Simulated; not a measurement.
Species: Mo I. Configuration: [Kr] 4d5 5s1. Calculated with a radial shooting solver on a logarithmic mesh with Libxc functionals: Dirac Kohn-Sham, PBEsol, spin-unpolarised, spherical densities, point nucleus; open shells are shared between the two j in proportion to 2j + 1; speed of light set to 13703.6 atomic units (100 times the physical value, a model run).

Unscreened Slater integrals over Kohn-Sham orbitals (cm^-1). Large and small components are both included. Empty in this configuration: 5p1/2.

integral,value
"F0(5s1/2,5s1/2)",53693
"F0(5s1/2,4d5/2)",65049
"G2(5s1/2,4d5/2)",14082
"F0(5s1/2,4d3/2)",65049
"G2(5s1/2,4d3/2)",14082
"F0(5s1/2,4p3/2)",68858
"G1(5s1/2,4p3/2)",3784.1
"F0(5s1/2,5p1/2)",43029
"G1(5s1/2,5p1/2)",25227
"F0(4d5/2,4d5/2)",103040
"F2(4d5/2,4d5/2)",49241
"F4(4d5/2,4d5/2)",31453
"F0(4d5/2,4d3/2)",103040
"F2(4d5/2,4d3/2)",49241
"G2(4d5/2,4d3/2)",49241
"G4(4d5/2,4d3/2)",31453
"F0(4d5/2,4p3/2)",123250
"F2(4d5/2,4p3/2)",57000
"G1(4d5/2,4p3/2)",69679
"G3(4d5/2,4p3/2)",42016
"F0(4d5/2,5p1/2)",47749
"G3(4d5/2,5p1/2)",5045.3
"F0(4d3/2,4d3/2)",103040
"F2(4d3/2,4d3/2)",49241
"F0(4d3/2,4p3/2)",123250
"F2(4d3/2,4p3/2)",57001
"G1(4d3/2,4p3/2)",69679
"G3(4d3/2,4p3/2)",42016
"F0(4d3/2,5p1/2)",47749
"G1(4d3/2,5p1/2)",7116.6
"F0(4p3/2,4p3/2)",158310
"F2(4p3/2,4p3/2)",82959
"F0(4p3/2,5p1/2)",49239
"G2(4p3/2,5p1/2)",1561.2
"F0(5p1/2,5p1/2)",36992

Timing: the run behind this took 0.15 s of wall time on one thread (processor not recorded).
